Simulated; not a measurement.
`C[O][InH2]` + `CCO` → `CC[O][InH2]` + CH₃OH  (ligand exchange at the In–O bond)

Program: an electronic-structure code. Geometries: PBE0-D4/def2-TZVP. ΔE: electronic, gas phase. CCSD(T)/CBS is the MP2 limit (def2-TZVPP, def2-QZVPP) plus CCSD(T) − MP2 in def2-TZVPP, frozen cores. This one scheme is used for every species. Elements past krypton have def2 core potentials. For In outer-core shells are correlated without core-valence functions, which leaves a few kJ/mol of doubt a bond. Each species was taken in one conformer, which may not be the lowest.

```csv
level,ΔE (kJ/mol)
MP2/def2-TZVPP,2.4
MP2/CBS(def2),0.6
```

(1) What does CCSD(T)/CBS give? (Best estimate.)

Largest T1 diagnostic among the species: 0.017.

## Answers

(1) The calculation gave: +0.9 kJ/mol. The listed levels differ from it by 1.5, -0.3 kJ/mol.

The D4 term adds −3.7 kJ/mol with B3LYP and −2.1 kJ/mol with PBE0; it sums over pairs of atoms, weighted by their polarisabilities, and B3LYP, whose exchange is more repulsive, gets the larger term. In def2-TZVPP, CCSD(T) changes the Hartree–Fock value by −3.5 kJ/mol (the triples alone add −0.7 kJ/mol) and MP2 changes it by −3.9 kJ/mol.

B3LYP here is the variant with VWN-RPA as its local correlation; programs differ in this.

CCSD(T)/CBS has its own doubt, a few kJ/mol and more with outer-core shells, so smaller differences from it don't rank the levels.

Wall-clock times of runs on species here (6 to 11 atoms): PBE0-D4/def2-TZVPP single point (4 runs), 1.2 to 4.4 s each on 2 to 4 threads; CCSD(T)/def2-QZVPP single point, 87 s on 2 threads. The processor was Arm Neoverse V2 (where recorded). Some hosts were shared with other jobs. The program was a development build.
